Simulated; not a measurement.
The numbers below are computed, except where a source is named.
Species: the curium ion Cm+. Configuration: [Rn] 5f7 7s2 (the NIST ground configuration).

Code: a radial shooting solver on a logarithmic mesh with Libxc functionals. Model: scalar-relativistic Kohn-Sham, Slater X-alpha with alpha = 0.667, spin-unpolarised, spherical densities, finite nucleus; Fermi nuclear charge, rms radius 5.8153 fm.

Energy parts (Ry):
part                    energy
total              -62347.7619
kinetic             74598.4975
electron-nucleus  -158973.3865
Hartree             22995.7649
exchange             -968.6377

Orbitals (lengths in bohr, moments of r in powers of bohr; r(max) is where P^2 peaks):
orbital,occ.,eigenvalue (Ry),<r^4>,<1/r>,r(max)
1s,2,-9452.971,1.561e-07,132.5,0.007518
2s,2,-1797.697,0.00002091,31.26,0.04522
2p,6,-1471.973,0.00001986,25.51,0.03910
3s,2,-460.6479,0.0007358,11.48,0.1283
3p,6,-371.1155,0.0009055,9.876,0.1321
3d,10,-298.1290,0.0007028,9.117,0.1082
4s,2,-120.7484,0.01455,5.028,0.2850
4p,6,-91.53551,0.02063,4.374,0.3067
4d,10,-63.80526,0.02556,3.950,0.3093
4f,14,-35.03925,0.02742,3.613,0.2660
5s,2,-27.91359,0.2467,2.307,0.5850
5p,6,-18.64611,0.4118,1.977,0.6521
5d,10,-9.35927,0.8138,1.652,0.7314
6s,2,-4.59858,5.842,0.9857,1.231
6p,6,-2.39024,15.02,0.7724,1.481
5f,7,-0.97758,7.496,1.093,0.9191
7s,2,-0.71754,281.3,0.3569,3.081

The highest occupied level is 7s at -9.763 eV. Summed over all electrons, <r^2> = 79.22 bohr^2, which gives a Langevin (diamagnetic) susceptibility term of -62.7 x 10^-6 cm^3/mol.

The run behind this needed 0.17 s on one thread (processor not recorded).
